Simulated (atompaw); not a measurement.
**Pseudopotential generation for C: PAW (atompaw), LDA (PW92), scalar-relativistic.**

atompaw 4.2.0.5 input, output lines left out:

```
C 6
LDA-PW scalarrelativistic loggrid 1500 logderivrange -3 5 201
2 2 0 0 0 0
2 0 1
2 1 3
0 0 0
c
v
v
1
3.00 2.75 2.50 2.40
y
-0.25
n
y
0.8
n
custom rrkj gramschmidtortho sinc
2 0.5 troulliermartins
3.00
3.00
3.00
3.00
```

All-electron outer shells of the reference configuration (LDA (PW92), scalar-relativistic, ld1.x):

```json
{"shell": "1s", "level (eV)": "-271.64", "outermost node (bohr)": "–", "outermost maximum (bohr)": "0.18"}
{"shell": "2s", "level (eV)": "-14.08", "outermost node (bohr)": "0.38", "outermost maximum (bohr)": "1.22"}
{"shell": "2p", "level (eV)": "-5.82", "outermost node (bohr)": "–", "outermost maximum (bohr)": "1.19"}
```

**Question.** Does the generator finish with these settings?

**Answer.** No. atompaw 4.2.0.5 stopped with "atompaw: The overlap operator has at least one negative eigenvalue!": the overlap operator built from these waves and projectors is not positive definite.

The atompaw run behind this lasted 1.5 s of wall time on one thread (processor not recorded).
